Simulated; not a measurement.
Consider the substitution at a C–Al bond: `C[CH](C)[Al]([NH2])[CH](C)C` + `[OH][Cd][OH]` → `CC(C)[O][Cd][OH]` + `C[CH](C)[AlH][NH2]`.

Calculated with an electronic-structure code (gas phase, PBE0-D4/def2-TZVP geometries, no zero-point term in ΔE). CCSD(T)/CBS is the MP2 limit (def2-TZVPP, def2-QZVPP) plus CCSD(T) − MP2 in def2-TZVPP, frozen cores. Functionals use def2-TZVPP. def2 core potentials past Kr. For Cd outer-core shells are correlated without core-valence functions, which leaves a few kJ/mol of doubt a bond. One conformer a species, not always the lowest.

| level | ΔE (kcal/mol) |
| --- | --- |
| r2SCANh-D4 | 9.8 |
| CCSD(T)/def2-TZVPP | 9.9 |

Q: What does CCSD(T)/CBS give? (Best estimate.)

A: the program gave: +11.2 kcal/mol. The listed levels differ from it by -1.4, -1.3 kcal/mol.

Largest T1 diagnostic among the species: 0.017.

In def2-TZVPP, CCSD(T) changes the Hartree–Fock value by +4.1 kcal/mol (the triples alone add +0.1 kcal/mol) and MP2 changes it by +5.9 kcal/mol. The D4 term adds +1.0 kcal/mol with B3LYP and +0.8 kcal/mol with PBE0; it sums over pairs of atoms, weighted by their polarisabilities, and B3LYP, whose exchange is more repulsive, gets the larger term.

CCSD(T)/CBS has its own doubt, a few kJ/mol and more with outer-core shells, so smaller differences from it don't rank the levels.

B3LYP here is the variant with VWN-RPA as its local correlation; programs differ in this.

Wall-clock times of runs on species here (5 to 24 atoms): PBE0-D4/def2-TZVPP single point (4 runs), 0.5 to 7 s each on 2 to 4 threads, plus one NVIDIA H100 GPU for 3 of the runs; PBE0-D4/def2-TZVP vibrational analysis (3 runs), 11 s to 3.3 min each on 2 to 4 threads, plus one NVIDIA H100 GPU for 2 of the runs. They ran on AMD EPYC 7R13 or AMD EPYC 9R45. The hosts and some GPUs were shared with other jobs. The program was a development build.
